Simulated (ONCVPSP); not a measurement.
## Wu-Cohen ONCV dataset for Au, scalar-relativistic all-electron reference.

ONCVPSP 4.0.1 was run on this input:

```
# ATOM AND REFERENCE CONFIGURATION
# atsym  z   nc   nv     iexc    psfile
  Au 79.00    9    4  -118130      upf
#
#   n    l    f
    1    0    2.00
    2    0    2.00
    2    1    6.00
    3    0    2.00
    3    1    6.00
    3    2   10.00
    4    0    2.00
    4    1    6.00
    4    2   10.00
    4    3   14.00
    5    0    2.00
    5    1    6.00
    5    2   10.00
#
# PSEUDOPOTENTIAL AND OPTIMIZATION
# lmax
    3
#
#   l,   rc,      ep,       ncon, nbas, qcut
    0    0.45    0.00    4    8   14.60
    1    1.10    0.00    4    8    7.10
    2    2.05    0.00    3    8    9.20
    3    0.55    0.00    4    9   34.80
#
# LOCAL POTENTIAL
# lloc, lpopt,  rc(5),   dvloc0
    4    5    0.40    0.00
#
# VANDERBILT-KLEINMAN-BYLANDER PROJECTORs
# l, nproj, debl
    0    2    0.90
    1    2    0.90
    2    2    1.40
    3    1    3.00
#
# MODEL CORE CHARGE
# icmod, fcfact, rcfact
    2    0.65    0.95
#
# LOG DERIVATIVE ANALYSIS
# epsh1, epsh2, depsh
   -6.00    5.00    0.04
#
# OUTPUT GRID
# rlmax, drl
    6.00    0.01
#
# TEST CONFIGURATIONS
# ncnf
    4
# nvcnf
#   n    l    f
    5
    4    3   14.00
    5    0    2.00
    5    1    6.00
    5    2   10.00
    6    0    1.00
#
    4
    4    3   14.00
    5    0    2.00
    5    1    6.00
    5    2    9.00
#
    4
    4    3   14.00
    5    0    2.00
    5    1    6.00
    5    2    8.00
#
    6
    4    3   14.00
    5    0    2.00
    5    1    6.00
    5    2    9.00
    6    0    1.00
    6    1    1.00
#
```

Command:

```bash
oncvpsp.x < Au.dat > Au.out
```

The program printed (shortened: citation, most of the input echo, consistency checks and plot data are left out):

```
[... start of the log left out ...]
         0.00100     0.02721       19.07
         0.00010     0.00272       23.84
         0.00001     0.00027       28.21

Calculating optimized projector #   1

 for l=   3

    Fraction of norm inside rc  0.667328
    Optimizing pswf for qcut=  34.77 a_B^-1,  ecut= 604.46 Ha
    Residual kinetic energy error=  3.14D-07 Ha

    Energy error per electron        Cutoff
         Ha          eV             Ha
         0.01000     0.27211      408.85
         0.00100     0.02721      466.96
         0.00010     0.00272      516.75
         0.00001     0.00027      553.07

Construct Vanderbilt / Kleinmman-Bylander projectors

B matrix Hermiticity error, ll=   0
   1   2   -5.7044E-04

  Orthonormal projector coefficients -2.0491E+03  1.0972E+02

B matrix Hermiticity error, ll=   1
   1   2    5.4501E-04

  Orthonormal projector coefficients  4.2074E+01  5.1010E+00

B matrix Hermiticity error, ll=   2
   1   2   -1.3504E-04

  Orthonormal projector coefficients  2.1532E+01  1.2845E+00
oncvpsp: lschvkbb ERROR   1   0 100
```

The run stopped because the bound-state solver with the separable projectors failed.

The run took about 2.5 s on one core of a shared server CPU.
